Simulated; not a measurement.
Values are calculated unless marked as measured or tabulated.
Question: Coulomb parameter of the 5f shell of the californium ion Cf3+ in the model configuration [Rn] 5f7.5 7s1.5, as a second difference U = [E(n + 0.25) + E(n - 0.25) - 2 E(n)] / (0.25)^2 with all orbitals relaxed. "Bare": the charge of the atom changes with n. "Screened": the 7s shell takes up the change at fixed total charge, which measures U(5f,5f) + U(7s,7s) - 2 U(5f,7s). Level of theory: scalar-relativistic Kohn-Sham, PBE, spin-unpolarised, spherical densities, point nucleus (a radial shooting solver on a logarithmic mesh with Libxc functionals). Estimate both.

Answer: U(bare) = 16.228 eV, U(screened by 7s) = 4.973 eV, against the Slater integral F0(5f,5f) = 23.102 eV with frozen orbitals.

Timing: 5 timed runs behind this needed 0.35 to 0.37 s of wall time each (median 0.36 s), on one thread (processor not recorded).
